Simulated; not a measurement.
One change: `C=CCN[SiH3]` becomes `C=CCCO`.

PBE0-D4/def2-TZVP geometries, multiplicity 1. Each molecule was computed in one conformer, which needn't be the lowest.

| property | `C=CCN[SiH3]` |
| --- | --- |
| LUMO energy (PBE/def2-TZVPP) / eV | -0.99 |
| HOMO energy (ωB97M-V/def2-TZVPP) / eV | -9.14 |
| HOMO–LUMO gap (B3LYP/def2-TZVPP) / eV | 6.41 |
| HOMO energy (PBE/def2-TZVPP) / eV | -5.53 |
| HOMO–LUMO gap (ωB97M-V/def2-TZVPP) / eV | 11.04 |
| size of the dipole moment (PBE/def2-TZVPP) / D | 0.95 |

Q: Give the same properties after the change, and the shifts. (An estimate is asked.)

A: the program gave:
| property | `C=CCCO` | shift |
| --- | --- | --- |
| LUMO energy (PBE/def2-TZVPP) / eV | -1.01 | -0.02 |
| HOMO energy (ωB97M-V/def2-TZVPP) / eV | -9.97 | -0.83 |
| HOMO–LUMO gap (B3LYP/def2-TZVPP) / eV | 7.21 | 0.80 |
| HOMO energy (PBE/def2-TZVPP) / eV | -6.11 | -0.58 |
| HOMO–LUMO gap (ωB97M-V/def2-TZVPP) / eV | 12.07 | 1.03 |
| size of the dipole moment (PBE/def2-TZVPP) / D | 1.66 | 0.71 |

Dipoles are sizes alone; their direction can turn.

B3LYP here is the variant with VWN-RPA as its local correlation; programs differ in this.

Positive LUMOs are unbound, so they and the gaps depend on the basis.

Wall times of runs on species here (13 to 14 atoms): PBE0-D4/def2-TZVPP single point (2 runs), 2.8 to 4.2 s each; B97M-V/def2-TZVPP single point, 13 s; PBE0-D4/def2-TZVP relaxation (2 runs), 41 to 67 s each; PBE0-D4/def2-TZVP vibrational analysis, 4.2 min. They ran on 4 threads of Arm Neoverse V1 (where recorded). Some hosts were shared with other jobs. The program was a development build.
